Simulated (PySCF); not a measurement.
# Two-component Hartree-Fock for Th⁸¹⁺ (thorium, charge +81)

Start: [He] 2s2 2p5; 2p1/2 filled at m_j = -1/2, +1/2; 2p3/2 filled at m_j = -1/2, +1/2, +3/2. Calculated with PySCF 2.14 in an uncontracted even-tempered set (16 s from 76 bohr⁻², ratio 2.4; 13 p from 99 bohr⁻², ratio 2.4; 5 d from 330 bohr⁻², ratio 2.6; 4 f from 500 bohr⁻², ratio 2.6): generalised Hartree-Fock with the X2C-1e Hamiltonian and a Gaussian nucleus; one run each with spin-orbit coupling (SO) switched off, then screened by Boettger's factors.

| spinor shell | electrons | ε, spin-free (eV) | ε, screened SO (eV) | weight of nominal j (screened SO) | rms radius, screened SO (bohr) |
| --- | --- | --- | --- | --- | --- |
| 1s1/2 | 2 | -119145.3 | -119066.6 | 1.000 | 0.0158 |
| 2s1/2 | 2 | -28709.5 | -28687.4 | 1.000 | 0.0627 |
| 2p1/2 | 2 | -25476.7 | -28095.1 | 1.000 | 0.0525 |
| 2p3/2 | 3 | -25476.7 | -24524.6 | 1.000 | 0.0612 |

```csv
quantity,spin-free,screened SO
E (hartree),-16270.79255,-16361.38896
M_J,3/2,3/2
⟨J²⟩,3.750,3.750
⟨L²⟩,2.000,2.064
⟨S²⟩,0.750,0.814
```

Each row is a mean over spinors that exchange with the open shell spreads, by up to 83.774 eV (2s1/2).

Breit and QED terms are absent; they matter most for the inner s and p1/2 levels.

Densities and radii are taken from the X2C orbitals without a picture-change correction, which distorts them close to the nucleus.

Without spin-orbit coupling the j labels of p, d and f shells carry no meaning; the spin-free column gives the mean over the occupied spinors of each nl shell.

Timing: two timed runs behind this needed 4.1 s of wall time each, on one thread of Arm Neoverse N1. The hosts were shared with other jobs, which can slow a run. Work shared with other runs, such as the integrals, isn't counted.
